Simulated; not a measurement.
Values are calculated unless marked as measured or tabulated.
Ta3+, 70 electrons, occupied as [Kr] 4d10 4f14 5s1.75 5p6 5d2 6s0.25 (fractional occupations, a model configuration). Level of theory: Dirac Kohn-Sham, PBEsol, spin-unpolarised, spherical densities, point nucleus; open shells are shared between the two j in proportion to 2j + 1 (a radial shooting solver on a logarithmic mesh with Libxc functionals).

Spin-orbit splittings of the eigenvalues, e(l+1/2) - e(l-1/2), with zeta = 2 splitting/(2l+1) and mean radii in bohr:

shell	occ.	splitting (eV)	zeta (eV)	<r> j=l-1/2	<r> j=l+1/2
2p	6	1270	846.4	0.06488	0.07272
3p	6	273.3	182.2	0.1943	0.2089
3d	10	59.54	23.82	0.1830	0.1875
4p	6	63.00	42.00	0.4645	0.4977
4d	10	11.57	4.629	0.5166	0.5281
4f	14	1.991	0.5689	0.6304	0.6407
5p	6	9.067	6.044	1.204	1.302
5d	2	0.8613	0.3445	1.786	1.830
6p	0	1.388	0.9250	3.080	3.271

Time and hardware: the run behind this needed 0.28 s (wall time) on one thread (processor not recorded).
